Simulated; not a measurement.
Values are calculated unless marked as measured or tabulated.
Si2+, 12 electrons, occupied as [He] 2s2 2p5.5 3s2 4s0.5 (fractional occupations, a model configuration). Code: a radial shooting solver on a logarithmic mesh with Libxc functionals. Model: non-relativistic Kohn-Sham, B86b exchange with PBE correlation, spin-polarised, spherical densities, point nucleus; open shells are filled with parallel spins first.

Radial electron density D(r) = 4 pi r^2 rho(r):

```
   r/bohr * D(r) (the largest magnitude, 15.8, reaches the edge; | marks zero)
 0.004076 |*
 0.005307 | *
  0.00691 |  *
 0.008998 |    *
  0.01162 |       *
  0.01514 |           *
  0.01971 |                *
  0.02566 |                        *
  0.03315 |                                 *
  0.04317 |                                          *
  0.05621 |                                                  *
  0.07319 |                                                      *
   0.0953 |                                                   *
   0.1231 |                                           *
   0.1603 |                                  *
   0.2087 |                                *
   0.2718 |                                      *
   0.3511 |                                             *
   0.4572 |                                              *
   0.5953 |                                  *
   0.7751 |                  *
    1.001 |        *
    1.304 |     *
    1.698 |    *
    2.211 |  *
    2.856 |*
    3.718 |*
    4.842 *
    6.305 *
    8.144 *
     10.6 *
```

D(r) has 2 maxima, at r = 0.0750, 0.402 bohr, and minima at 0.197 bohr, inside which lie 2.20 electrons.

The run behind this took 0.13 s on one thread of Arm Neoverse V2. The host was shared with other jobs.
